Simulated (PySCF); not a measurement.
The same groups moved round the core (benzothiophene methyl+silyl). All species are isolated molecules in the gas phase. Strings in code marks are SMILES.

The dipole moment from two functionals at the same geometries (B3LYP-D3(BJ)/def2-SVP), both in PySCF: PBE-D3(BJ)/def2-TZVP and B3LYP-D3(BJ)/def2-TZVP. B3LYP has the VWN-RPA correlation part, as in Gaussian. 

```csv
species,B3LYP-D3(BJ)/def2-TZVP (D)
`Cc1c([SiH3])ccc2ccsc12`,1.10
`Cc1c([SiH3])ccc2sccc12`,1.15
`Cc1c([SiH3])sc2ccccc12`,1.31
`Cc1cc([SiH3])c2ccsc2c1`,0.64
`Cc1cc([SiH3])c2sccc2c1`,1.60
`c1c(c2sccc2cc1[SiH3])C`,1.03
`Cc1cc2c([SiH3])cccc2s1`,0.94
`Cc1cc2cc([SiH3])ccc2s1`,1.74
`Cc1cc2ccc([SiH3])cc2s1`,2.11
`Cc1cc2sccc2cc1[SiH3]`,0.54
```

Q: What does PBE-D3(BJ)/def2-TZVP give for each?

A: 
- `Cc1c([SiH3])ccc2ccsc12`: 1.13
- `Cc1c([SiH3])ccc2sccc12`: 1.20
- `Cc1c([SiH3])sc2ccccc12`: 1.27
- `Cc1cc([SiH3])c2ccsc2c1`: 0.70
- `Cc1cc([SiH3])c2sccc2c1`: 1.59
- `c1c(c2sccc2cc1[SiH3])C`: 1.14
- `Cc1cc2c([SiH3])cccc2s1`: 1.07
- `Cc1cc2cc([SiH3])ccc2s1`: 1.87
- `Cc1cc2ccc([SiH3])cc2s1`: 2.22
- `Cc1cc2sccc2cc1[SiH3]`: 0.62
Over these rows, drawn at random from the members with no instability flagged (it was tested for open shells, ions and some series alone), PBE minus B3LYP-D3(BJ): mean +0.06 D, from -0.04 D to +0.14 D.
